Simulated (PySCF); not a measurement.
Compound: C4H6FGa.
Numbering: `[F:1][Ga:2]1[CH:3]=[CH:4][CH2:5][CH2:6]1` (hydrogens: H7 on C3; H8 on C4; H9, H10 on C5; H11, H12 on C6)

Structure used (PBE0-D3(BJ)/def2-SVP), in Å, numbered top down from 1:
```
atom  x, y, z in Å
F1    -3.0964    1.1819   -0.6694
Ga2   -1.4539    0.6585   -0.3398
C3     0.2336    1.6007   -0.3491
C4     1.1363    0.6633   -0.0010
C5     0.7691   -0.7765    0.3062
C6    -0.7228   -1.1061    0.1357
H7     0.5370    2.6290   -0.5539
H8     2.2062    0.9030    0.0850
H9     1.1025   -0.9893    1.3380
H10    1.3983   -1.4283   -0.3260
H11   -1.1706   -1.5379    1.0418
H12   -0.8978   -1.8257   -0.6789
```

Jobs on this species (12 atoms, 70 electrons) with PySCF (density fitting). Hardware of each: Arm Neoverse V1, one thread, shared host. Times come from a shared host and carry two figures at best. Peak memory is the resident size of the whole Python process, interpreter and libraries included.

| level and settings | work | basis functions | SCF cycles | wall time | peak memory |
| --- | --- | --- | --- | --- | --- |
| PBE0-D3(BJ)/def2-SVP, grid level 1 | geometry optimisation from a GFN2-xTB start shaken at random | 132 | ? | ? | ? |
| delta-SCF UKS SCAN, pcX-2 on the ionised atom, pcseg-1 elsewhere, spin-free X2C | ΔSCF core ionisation, 5 holes | 158 | 94 | 43 s | 0.54 GiB |
| delta-SCF UKS SCAN, def2-TZVP on the ionised atom, pcseg-1 elsewhere, spin-free X2C | ΔSCF core ionisation, 5 holes | 144 | 89 | 40 s | 0.46 GiB |
| delta-SCF UKS PBE, pcX-2 on the ionised atom, pcseg-1 elsewhere, spin-free X2C | ΔSCF core ionisation, 5 holes | 158 | 87 | 26 s | 0.53 GiB |
| delta-SCF UKS SCAN, pcX-2 on the ionised atom, pcseg-1 elsewhere, non-relativistic | ΔSCF core ionisation, 5 holes | 158 | 94 | 42 s | 0.53 GiB |
| delta-SCF UKS HF, pcX-2 on the ionised atom, pcseg-1 elsewhere, spin-free X2C | ΔSCF core ionisation, 5 holes | 158 | 80 | 39 s | 0.64 GiB |
| delta-SCF UKS SCAN, pcX-1 on the ionised atom, pcseg-1 elsewhere, spin-free X2C | ΔSCF core ionisation, 5 holes | 137 | 91 | 35 s | 0.45 GiB |
| delta-SCF UKS B3LYP, pcX-2 on the ionised atom, pcseg-1 elsewhere, spin-free X2C | ΔSCF core ionisation, 5 holes | 158 | 80 | 58 s | 0.64 GiB |
| delta-SCF UKS PBE0, pcX-2 on the ionised atom, pcseg-1 elsewhere, spin-free X2C | ΔSCF core ionisation, 5 holes | 158 | 80 | 57 s | 0.64 GiB |

Fill in the missing figures.

- PBE0-D3(BJ)/def2-SVP, grid level 1; geometry optimisation from a GFN2-xTB start shaken at random: 60 s, 0.51 GiB, 51 SCF cycles

What do all jobs in the table cost together?

About 6.7 min; the longest takes about 15 % of that, and about 2.3 times as long as the shortest.
